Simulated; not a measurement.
All-electron atom: the fermium ion Fm2.75+ in [Hg] 5f(up 6, down 6) 6p(up 3, down 2.25) (fractional occupations, a model configuration).

Method: scalar-relativistic Kohn-Sham, PBE, spin-polarised, spherical densities, finite nucleus; Fermi nuclear charge, rms radius 5.89 fm (estimated from 0.836 A^(1/3) + 0.57 fm); computed with a radial shooting solver on a logarithmic mesh with Libxc functionals.

Energy parts (eV):
| part | energy |
|---|---|
| total | -943985.03 |
| kinetic | 1153342.72 |
| electron-nucleus | -2427303.77 |
| Hartree | 344934.93 |
| exchange-correlation | -14958.91 |

Orbitals (lengths in bohr, moments of r in powers of bohr; <r^-3> diverges for s and p1/2):
[
 {"orbital": "1s up", "occ.": "1", "eigenvalue (eV)": "-142584.3", "<r>": "0.01200", "<r^-3>": "-", "<1/r>": "143.7"},
 {"orbital": "1s down", "occ.": "1", "eigenvalue (eV)": "-142584.3", "<r>": "0.01200", "<r^-3>": "-", "<1/r>": "143.7"},
 {"orbital": "2s up", "occ.": "1", "eigenvalue (eV)": "-27572.76", "<r>": "0.05032", "<r^-3>": "-", "<1/r>": "33.95"},
 {"orbital": "2s down", "occ.": "1", "eigenvalue (eV)": "-27572.74", "<r>": "0.05032", "<r^-3>": "-", "<1/r>": "33.95"},
 {"orbital": "2p up", "occ.": "3", "eigenvalue (eV)": "-22170.77", "<r>": "0.04811", "<r^-3>": "68330", "<1/r>": "26.91"},
 {"orbital": "2p down", "occ.": "3", "eigenvalue (eV)": "-22170.74", "<r>": "0.04811", "<r^-3>": "68330", "<1/r>": "26.91"},
 {"orbital": "3s up", "occ.": "1", "eigenvalue (eV)": "-7159.712", "<r>": "0.1301", "<r^-3>": "-", "<1/r>": "12.40"},
 {"orbital": "3s down", "occ.": "1", "eigenvalue (eV)": "-7159.696", "<r>": "0.1301", "<r^-3>": "-", "<1/r>": "12.40"},
 {"orbital": "3p up", "occ.": "3", "eigenvalue (eV)": "-5688.142", "<r>": "0.1364", "<r^-3>": "17130", "<1/r>": "10.45"},
 {"orbital": "3p down", "occ.": "3", "eigenvalue (eV)": "-5688.124", "<r>": "0.1364", "<r^-3>": "17130", "<1/r>": "10.45"},
 {"orbital": "3d up", "occ.": "5", "eigenvalue (eV)": "-4571.102", "<r>": "0.1246", "<r^-3>": "1750", "<1/r>": "9.593"},
 {"orbital": "3d down", "occ.": "5", "eigenvalue (eV)": "-4571.084", "<r>": "0.1246", "<r^-3>": "1750", "<1/r>": "9.593"},
 {"orbital": "4s up", "occ.": "1", "eigenvalue (eV)": "-1926.193", "<r>": "0.2794", "<r^-3>": "-", "<1/r>": "5.436"},
 {"orbital": "4s down", "occ.": "1", "eigenvalue (eV)": "-1926.162", "<r>": "0.2794", "<r^-3>": "-", "<1/r>": "5.436"},
 {"orbital": "4p up", "occ.": "3", "eigenvalue (eV)": "-1447.138", "<r>": "0.3047", "<r^-3>": "4707", "<1/r>": "4.666"},
 {"orbital": "4p down", "occ.": "3", "eigenvalue (eV)": "-1447.105", "<r>": "0.3047", "<r^-3>": "4707", "<1/r>": "4.666"},
 {"orbital": "4d up", "occ.": "5", "eigenvalue (eV)": "-1021.515", "<r>": "0.3149", "<r^-3>": "445.4", "<1/r>": "4.208"},
 {"orbital": "4d down", "occ.": "5", "eigenvalue (eV)": "-1021.479", "<r>": "0.3149", "<r^-3>": "445.5", "<1/r>": "4.208"},
 {"orbital": "4f up", "occ.": "7", "eigenvalue (eV)": "-591.0492", "<r>": "0.3047", "<r^-3>": "102.8", "<1/r>": "3.869"},
 {"orbital": "4f down", "occ.": "7", "eigenvalue (eV)": "-591.0158", "<r>": "0.3047", "<r^-3>": "102.8", "<1/r>": "3.869"},
 {"orbital": "5s up", "occ.": "1", "eigenvalue (eV)": "-460.3763", "<r>": "0.5669", "<r^-3>": "-", "<1/r>": "2.516"},
 {"orbital": "5s down", "occ.": "1", "eigenvalue (eV)": "-460.3106", "<r>": "0.5670", "<r^-3>": "-", "<1/r>": "2.516"},
 {"orbital": "5p up", "occ.": "3", "eigenvalue (eV)": "-306.8295", "<r>": "0.6435", "<r^-3>": "1214", "<1/r>": "2.135"},
 {"orbital": "5p down", "occ.": "3", "eigenvalue (eV)": "-306.7750", "<r>": "0.6434", "<r^-3>": "1214", "<1/r>": "2.135"},
 {"orbital": "5d up", "occ.": "5", "eigenvalue (eV)": "-161.2859", "<r>": "0.7437", "<r^-3>": "96.32", "<1/r>": "1.792"},
 {"orbital": "5d down", "occ.": "5", "eigenvalue (eV)": "-161.2039", "<r>": "0.7434", "<r^-3>": "96.39", "<1/r>": "1.793"},
 {"orbital": "6s up", "occ.": "1", "eigenvalue (eV)": "-84.7541", "<r>": "1.248", "<r^-3>": "-", "<1/r>": "1.063"},
 {"orbital": "6s down", "occ.": "1", "eigenvalue (eV)": "-84.2815", "<r>": "1.246", "<r^-3>": "-", "<1/r>": "1.065"},
 {"orbital": "6p up", "occ.": "3", "eigenvalue (eV)": "-49.3214", "<r>": "1.569", "<r^-3>": "183.8", "<1/r>": "0.8212"},
 {"orbital": "6p down", "occ.": "2.25", "eigenvalue (eV)": "-48.7618", "<r>": "1.570", "<r^-3>": "183.9", "<1/r>": "0.8211"},
 {"orbital": "5f up", "occ.": "6", "eigenvalue (eV)": "-29.7101", "<r>": "1.089", "<r^-3>": "11.54", "<1/r>": "1.225"},
 {"orbital": "5f down", "occ.": "6", "eigenvalue (eV)": "-29.4287", "<r>": "1.085", "<r^-3>": "11.63", "<1/r>": "1.229"}
]

The highest occupied level is 5f down at -29.429 eV. The density falls to 0.001 e/bohr^3 at r = 3.37 bohr.

Timing: the calculation behind this took 0.46 s of wall time on one thread (processor not recorded).
